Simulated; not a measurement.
Reactions of CH8FNSi2 (`CN([SiH3])[SiH2]F`).

Gas-phase electronic energies from the program, PBE0-D4/def2-TZVP geometries. CBS: MP2 limit from def2 TZ/QZ plus the TZ coupled-cluster correction, frozen cores. This one scheme is used for every species. Functionals use def2-TZVPP. B3LYP here is the variant with VWN-RPA as its local correlation; programs differ in this. For Ga, Mg, Se outer-core shells are correlated without core-valence functions, which leaves a few kJ/mol of doubt a bond. Scalar relativity is left out up to krypton. Each species was taken in one conformer, which may not be the lowest.

```tsv
reaction	B3LYP-D4 (kJ/mol)
`CN([SiH3])[SiH2]F` + `[OH][Mg][SH]` → `C[O][Mg][SH]` + `F[SiH2]N[SiH3]`	14
`CN([SiH3])[SiH2]F` + `[OH][GaH][SeH]` → `C[O][GaH][SeH]` + `F[SiH2]N[SiH3]`	15
`CN([SiH3])[SiH2]F` + `N[SiH2]S` → `N[SiH2]S[SiH2]F` + `CN[SiH3]`	4
`CN([SiH3])[SiH2]F` + `C#C[SeH]` → `C#C[Se][SiH3]` + `CN[SiH2]F`	-14
```

Task: Give the CCSD(T)/CBS values in the same order. (Estimate.)

Result: Computed: 17, 19, 5, -14 kJ/mol.

Largest T1 diagnostic: 0.013, for `C[O][GaH][SeH]`.

Wall times of runs on species here: PBE0-D4/def2-TZVP vibrational analysis (10 runs), 24 s to 3.2 min each. They ran on 2 to 4 threads of various AMD EPYC and Arm Neoverse processors (where recorded), plus one NVIDIA H100 GPU for one of the runs. Some shared hosts and GPUs; development build.
